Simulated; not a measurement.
Reactions of `N#CCCC#N`.

Computed with an electronic-structure code on PBE0-D4/def2-TZVP structures; ΔE is electronic, products minus reactants. CBS: MP2 limit from def2 TZ/QZ plus the TZ coupled-cluster correction, frozen cores. This one scheme is used for every species. Functionals use def2-TZVPP. For Br outer-core shells are correlated without core-valence functions, which leaves a few kJ/mol of doubt a bond. Scalar relativity is left out up to krypton. One conformer a species, not always the lowest.

```tsv
reaction	PBE0-D4 (eV)	ωB97X-V (eV)	HF/CBS(def2) (eV)	r2SCAN-D4 (eV)	CCSD(T)/CBS(def2) (eV)
`N#CCCC#N` + `CCO` → `CCOC#N` + `CCC#N`	0.39	0.40	0.43	0.34	0.50
`N#CCCC#N` + `COC=O` → `COC(=O)CC#N` + `CC#N`	-0.28	-0.26	-0.23	-0.31	-0.23
`N#CCCC#N` + `C=CC` → `C=CCC#N` + `CCC#N`	-0.10	-0.11	-0.09	-0.10	-0.11
`N#CCCC#N` + HBr → `N#CCBr` + `CC#N`	0.23	0.25	0.27	0.21	0.26
`N#CCCC#N` + H–F → `N#CCF` + `CC#N`	0.58	0.51	0.41	0.50	0.68
```

Largest T1 diagnostic: 0.015, for `COC=O`.

Wall-clock times of runs on species here: PBE0-D4/def2-TZVP vibrational analysis (12 runs), 1.2 s to 2.5 min each. They ran on 2 to 4 threads of various AMD EPYC, Arm Neoverse and Intel Xeon processors (where recorded), plus one NVIDIA H100 GPU for one of the runs. Some shared hosts and GPUs; development build.
